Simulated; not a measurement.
Species: the dubnium ion Db10+. Configuration: [Rn] 5f9 (the NIST ground configuration).

Calculated with a radial shooting solver on a logarithmic mesh with Libxc functionals: scalar-relativistic Kohn-Sham, PBEsol, spin-polarised, spherical densities, point nucleus; open shells are filled with parallel spins first (spin-orbit coupling, left out, can overturn this in heavy ions).

Energy parts (hartree):
part                        energy
total                  -39482.1335
kinetic                 50184.2027
electron-nucleus      -102794.5923
Hartree                 13716.4804
exchange-correlation     -588.2243

Orbitals (lengths in bohr, moments of r in powers of bohr; <r^-3> diverges for s and p1/2; r(max) is where P^2 peaks):
orbital  occ.  eigenvalue (hartree)  <r^-3>      <r^2>    r(max)
1s down     1             -5971.913       -  0.0001741  0.006168
1s up       1             -5971.912       -  0.0001741  0.006168
2s up       1             -1183.969       -   0.002558   0.03865
2s down     1             -1183.966       -   0.002558   0.03865
2p up       3             -925.1945   85500   0.002516   0.03477
2p down     3             -925.1922   85500   0.002516   0.03477
3s up       1             -316.0585       -    0.01652    0.1109
3s down     1             -316.0168       -    0.01652    0.1109
3p up       3             -246.3928   21890    0.01901    0.1176
3p down     3             -246.3474   21890    0.01901    0.1176
3d up       5             -198.9935    2101    0.01607   0.09691
3d down     5             -198.9566    2101    0.01607   0.09690
4s up       1             -91.46739       -    0.07431    0.2457
4s down     1             -91.43925       -    0.07432    0.2457
4p up       3             -68.88635    6169    0.09124    0.2703
4p down     3             -68.86213    6167    0.09122    0.2703
4d up       5             -50.82516   553.2    0.09837    0.2727
4d down     5             -50.79777   553.2    0.09831    0.2727
4f up       7             -33.18169   129.1    0.09085    0.2313
4f down     7             -33.14040   129.1    0.09078    0.2314
5s up       1             -26.91182       -     0.2936    0.4945
5s down     1             -26.79417       -     0.2927    0.4939
5p up       3             -19.50839    1692     0.3835    0.5590
5p down     3             -19.36493    1700     0.3826    0.5582
5d up       5             -13.06755   133.0     0.4944    0.6166
5d down     5             -12.91308   133.4     0.4944    0.6157
6s up       1              -8.88446       -      1.176    0.9823
6s down     1              -8.77389       -      1.188    0.9852
5f up       7              -7.01845   22.07     0.7379    0.6972
5f down     2              -6.87000   21.95     0.7464    0.6968
6p up       3              -6.72542   397.2      1.642     1.154
6p down     3              -6.64930   387.6      1.664     1.160

The highest occupied level is 6p down at -180.94 eV. Summed over all electrons, <r^2> = 30.05 bohr^2, which gives a Langevin (diamagnetic) susceptibility term of -23.8 x 10^-6 cm^3/mol. Spin moment in Bohr magnetons: 5. For comparison, the ionisation energy in NIST's Atomic Spectra Database is 196 eV (theoretical). In exact Kohn-Sham theory the highest level is minus the ionisation energy, but local and semilocal functionals leave it too shallow, through self-interaction and a potential that decays too fast; potentials with the right tail come closer.

Timing: the calculation behind this took 0.48 s on one thread (processor not recorded).
